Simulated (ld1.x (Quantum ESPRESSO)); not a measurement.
## An all-electron radial function and its pseudo partner (neptunium)

Columns: radius, all-electron u(r) and pseudo u(r) of the 7s shell (level -9.45 eV) of neptunium in the configuration [Rn] 5f4 6d1 7s1 7p0; PBE, scalar-relativistic, TM scheme, ld1.x (Quantum ESPRESSO) 7.5.

| r (bohr) | all-electron | pseudo |
| --- | --- | --- |
| 0.210 | -0.1131 | 0.0568 |
| 0.420 | 0.1238 | 0.1060 |
| 0.630 | 0.1356 | 0.1414 |
| 0.840 | -0.1255 | 0.1613 |
| 1.050 | -0.2881 | 0.1692 |
| 1.260 | -0.2867 | 0.1732 |
| 1.470 | -0.1761 | 0.1823 |
| 1.680 | -0.0185 | 0.2055 |
| 1.890 | 0.1441 | 0.2507 |
| 2.100 | 0.2890 | 0.3216 |
| 2.310 | 0.4063 | 0.4105 |
| 2.520 | 0.4943 | 0.4944 |
| 2.730 | 0.5550 | 0.5550 |
| 2.940 | 0.5917 | 0.5917 |
| 3.150 | 0.6085 | 0.6085 |
| 3.360 | 0.6096 | 0.6096 |
| 3.570 | 0.5982 | 0.5982 |
| 3.780 | 0.5776 | 0.5776 |
| 3.990 | 0.5501 | 0.5501 |
| 4.200 | 0.5181 | 0.5181 |
| 4.410 | 0.4834 | 0.4834 |
| 4.620 | 0.4474 | 0.4474 |
| 4.830 | 0.4112 | 0.4112 |
| 5.040 | 0.3756 | 0.3756 |
| 5.250 | 0.3414 | 0.3414 |
| 5.460 | 0.3089 | 0.3089 |

Task: How many radial nodes do the two functions have?

Result: The all-electron 7s function has n − l − 1 = 6 (the table is too coarse to show those close to the nucleus); the pseudo-wave has 0, since the states of the same l below it are removed with the core.

Task: At about which radius was the pseudo-wave matched?

Result: 2.60 bohr, where the columns begin to agree (steps of 0.21 bohr).

Task: Is the pseudo-wave norm-conserving?

Result: Yes: the TM scheme keeps the norm inside the radius equal to the all-electron one, which fixes the energy derivative of the logarithmic derivative at the level.

Time and hardware: the calculation behind this took 1.8 s of wall time on one thread (processor not recorded).
